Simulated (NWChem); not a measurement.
System: AlNH3ClF2; SMILES of its parts N.[F][Al]([Cl])[F]

```xyz
8

Al     0.2405    -0.2881     0.0000
F      0.7506    -1.0026     1.4212
F      0.7506    -1.0026    -1.4212
Cl     0.0681     1.8190     0.0000
N     -1.6769    -0.8793     0.0000
H     -2.3149    -0.0814     0.0000
H     -1.8710    -1.4462    -0.8279
H     -1.8710    -1.4462     0.8279
```
Atoms are numbered in this order, from 1.

All runs: NWChem. Coordinates come from a PBE0/def2-SVP optimisation.

For level PBE/pcseg-2:

- orbital gap (eV): 5.84
- dipole (D): 6.32

Question: How do the values read with level PBE/pcseg-1 instead?

Answer: The orbital gap (eV) comes out as 6.17 and the dipole (D) is 6.48.
